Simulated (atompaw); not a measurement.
**Scattering properties, PAW (atompaw) potential for Am (Z = 95)**

| Item | Value |
| --- | --- |
| Element | americium |
| Generator | atompaw 4.2.0.5 |
| Type | PAW |
| Functional | PBE |
| Relativity | scalar-relativistic |
| Frozen core | [Xe] 4f14 |
| Valence charge | 27 |
| Reference configuration | 5d10 5f7 6s2 6p6 6d0 7s2 7p0 |
| Partial waves | 6s (bound): rc 1.90 bohr; 7s (bound): rc 2.95 bohr; 6p (bound): rc 2.60 bohr; 7p (bound, empty): rc 2.95 bohr; 5d (bound): rc 1.15 bohr; 6d (bound, empty): rc 1.65 bohr; 5f (bound): rc 1.70 bohr; 5f channel at 0.85 Ry: rc 1.70 bohr |
| Local potential | bessel scheme, radius 2.45 bohr |
| Core correction | smooth core density matched at 1.60 bohr |
| Augmentation charge | sinc compensation charge, radius 2.55 bohr; PAW radius 2.95 bohr; waves and projectors: custom rrkj gramschmidtortho |

The phase is arctan(r·u′/u) with u = r·R(r), unwrapped; energies in Ry, scanned from -10 to 5 Ry. A pole is an energy at which the radial function vanishes at the test radius. The pseudo phase is shifted by a multiple of π to meet the all-electron one at the reference energy, and phase errors are pseudo minus all-electron; the curves can meet again beyond the range given. Levels narrower than the energy grid can be missing from the lists of poles.

For each channel, where are the poles, and over which energies does the pseudopotential scatter like the atom?

```json
{"channel": "s", "radius (bohr)": "2.96", "reference energy (Ry)": "-0.28", "poles, all-electron": "-3.69, 2.47", "poles, pseudo": "-3.69, 1.98", "unbroken range about the reference energy with phases within 0.05 rad": "below 2.0", "phase error 1 Ry above the reference energy (rad)": "-0.027"}
{"channel": "p", "radius (bohr)": "2.96", "reference energy (Ry)": "-0.07", "poles, all-electron": "-1.46, 4.35", "poles, pseudo": "-1.46, 3.02", "unbroken range about the reference energy with phases within 0.05 rad": "below 0.9", "phase error 1 Ry above the reference energy (rad)": "-0.049"}
{"channel": "d", "radius (bohr)": "2.96", "reference energy (Ry)": "-0.09", "poles, all-electron": "-8.18, 1.00", "poles, pseudo": "-8.18, 1.03", "unbroken range about the reference energy with phases within 0.05 rad": "below 2.6", "phase error 1 Ry above the reference energy (rad)": "+0.005"}
{"channel": "f", "radius (bohr)": "2.96", "reference energy (Ry)": "-0.19", "poles, all-electron": "-0.09, 4.08", "poles, pseudo": "-0.09, 4.15", "unbroken range about the reference energy with phases within 0.05 rad": "the whole range", "phase error 1 Ry above the reference energy (rad)": "-0.000"}
```

Phases in the d channel:

```tsv
E (Ry)	all-electron	pseudo
-10.00	1.463	1.463
-9.52	1.460	1.460
-9.04	1.457	1.457
-8.56	1.454	1.454
-8.08	-1.690	-1.690
-7.60	-1.695	-1.695
-7.12	-1.699	-1.699
-6.64	-1.704	-1.704
-6.16	-1.709	-1.709
-5.68	-1.715	-1.715
-5.20	-1.722	-1.722
-4.72	-1.730	-1.730
-4.24	-1.740	-1.740
-3.76	-1.751	-1.751
-3.28	-1.766	-1.765
-2.80	-1.784	-1.784
-2.32	-1.809	-1.809
-1.84	-1.846	-1.845
-1.36	-1.906	-1.905
-0.88	-2.033	-2.031
-0.40	-2.461	-2.460
0.08	-4.032	-4.031
0.56	-4.566	-4.563
1.04	-4.721	-4.715
1.52	-4.810	-4.800
2.00	-4.890	-4.872
2.48	-4.994	-4.954
2.96	-5.191	-5.082
3.44	-5.790	-5.359
3.92	-7.022	-6.173
4.40	-7.485	-7.146
4.88	-7.644	-7.487
```

Run time: the atompaw run behind this needed 10 s of wall time on one thread (processor not recorded).
